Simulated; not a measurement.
Calculated with an electronic-structure code (gas phase, PBE0-D4/def2-TZVP geometries, no zero-point term in ΔE). CBS: MP2 limit from def2 TZ/QZ plus the TZ coupled-cluster correction, frozen cores. This one scheme is used for every species. DFT in def2-TZVPP. B3LYP here is the variant with VWN-RPA as its local correlation; programs differ in this. HSE06 is defined as in plane-wave codes. One conformer a species, not always the lowest.

`[NH2][AlH][CH2][SiH3]` + `C=O` → `[NH2][AlH][CH]=O` + `C[SiH3]`  (formal exchange of groups at the Al–C bond)

`[NH2][AlH][CH2][SiH3]`:

Cartesian coordinates in Å:
```
N 1.190 -0.889 -1.625
Al -0.421 -0.199 -1.397
C -1.106 -0.032 0.423
Si 0.104 0.725 1.619
H 1.802 -1.187 -0.882
H 1.636 -1.024 -2.518
H -1.219 0.253 -2.689
H -1.366 -1.033 0.790
H -2.030 0.554 0.416
H -0.443 0.864 2.998
H 0.517 2.081 1.159
H 1.334 -0.112 1.707
```

`C=O`:

```xyz
4

C     0.002    0.001   -0.004
O    -0.588   -0.133    1.027
H     0.876   -0.629   -0.268
H    -0.290    0.762   -0.755
```

`[NH2][AlH][CH]=O`:

Cartesian coordinates in Å:
```
N -0.412 -1.291 0.732
Al -0.069 0.431 0.659
C 0.466 1.006 -1.208
O 0.498 0.144 -2.060
H -0.696 -1.820 1.539
H -0.338 -1.885 -0.080
H -0.183 1.366 1.932
H 0.734 2.049 -1.513
```

`C[SiH3]`:

Z-matrix (Å, degrees):
```
C
Si 1 1.871
H 1 1.092 2 110.8
H 1 1.092 2 110.8 3 -120.0
H 1 1.092 2 110.8 3 120.0
H 2 1.488 1 110.7 3 -179.9
H 2 1.488 1 110.7 3 -59.9
H 2 1.488 1 110.7 3 60.1
```

| level | ΔE (kJ/mol) | difference from CCSD(T)/CBS |
| --- | --- | --- |
| LDA (SPW92) | 25.4 | -3.9 |
| PBE-D4 | 24.1 | -5.2 |
| revPBE-D4 | 23.8 | -5.5 |
| BLYP-D4 | 19.5 | -9.8 |
| r2SCAN-D4 | 27.5 | -1.8 |
| B97M-V | 27.9 | -1.4 |
| PBE0-D4 | 29.3 | 0.0 |
| B3LYP-D4 | 24.2 | -5.1 |
| r2SCANh-D4 | 29.0 | -0.3 |
| r2SCAN0-D4 | 31.0 | 1.7 |
| HSE06-D4 | 29.2 | -0.1 |
| BHLYP-D4 | 29.2 | -0.1 |
| CAM-B3LYP-D4 | 24.5 | -4.8 |
| ωB97X-V | 26.5 | -2.8 |
| ωB97M-V | 27.5 | -1.8 |
| B2PLYP | 24.0 | -5.3 |
| PBE-QIDH | 31.8 | 2.5 |
| PBE | 20.6 | -8.7 |
| revPBE | 18.6 | -10.7 |
| r2SCAN | 26.4 | -2.9 |
| PBE0 | 26.1 | -3.2 |
| r2SCANh | 27.8 | -1.5 |
| r2SCAN0 | 29.7 | 0.4 |
| HSE06 | 26.1 | -3.2 |
| BHLYP | 23.6 | -5.7 |
| CAM-B3LYP | 21.1 | -8.2 |
| RPA@PBE/def2-TZVPP | 26.8 | -2.5 |
| HF/def2-SVP | 26.5 | -2.8 |
| MP2/def2-SVP | 31.8 | 2.5 |
| CCSD/def2-SVP | 28.6 | -0.7 |
| CCSD(T)/def2-SVP | 28.5 | -0.8 |
| HF/def2-TZVPP | 25.8 | -3.5 |
| MP2/def2-TZVPP | 33.7 | 4.4 |
| SCS-MP2/def2-TZVPP | 30.1 | 0.8 |
| CCSD/def2-TZVPP | 29.5 | 0.2 |
| CCSD(T)/def2-TZVPP | 29.8 | 0.5 |
| SCS-MP2/def2-QZVPP | 29.8 | 0.5 |
| HF/CBS(def2) | 25.9 | -3.4 |
| MP2/CBS(def2) | 33.2 | 3.9 |
| CCSD/CBS(def2) | 29.1 | -0.2 |
| CCSD(T)/CBS | 29.3 | 0 |

Largest T1 diagnostic among the species: 0.015.

From r2SCAN to r2SCAN0 (25 % exact exchange), in def2-TZVPP and without D4, ΔE moves by +3.3 kJ/mol. Leaving LDA and LC-ωPBE aside and taking each functional with its dispersion term where it has one, the values spread over 12.3 kJ/mol, from BLYP-D4 to PBE-QIDH. LDA lies +4.7 kJ/mol from PBE without D4. In def2-TZVPP, CCSD(T) changes the Hartree–Fock value by +4.0 kJ/mol (the triples alone add +0.2 kJ/mol) and MP2 changes it by +7.9 kJ/mol.

CCSD(T)/CBS has its own doubt, a few kJ/mol and more with outer-core shells, so smaller differences from it don't rank the levels.

Wall times of runs on species here (4 to 12 atoms): HSE06-D4/def2-TZVPP single point, 0.45 s on 2 threads; PBE-D4/def2-TZVPP single point (4 runs), 0.4 to 3.1 s each on 2 to 4 threads; B3LYP-D4/def2-TZVPP single point (4 runs), 0.5 to 5 s each on 2 to 4 threads; r2SCAN0-D4/def2-TZVPP single point (4 runs), 0.7 to 4.7 s each on 2 to 4 threads; CCSD(T)/def2-QZVPP single point, 7 s on 2 threads; PBE0-D4/def2-TZVP vibrational analysis (4 runs), 4 s to 2.4 min each on 2 to 4 threads. They ran on various AMD EPYC and Arm Neoverse processors (where recorded). Some hosts were shared, and the program was a development build.
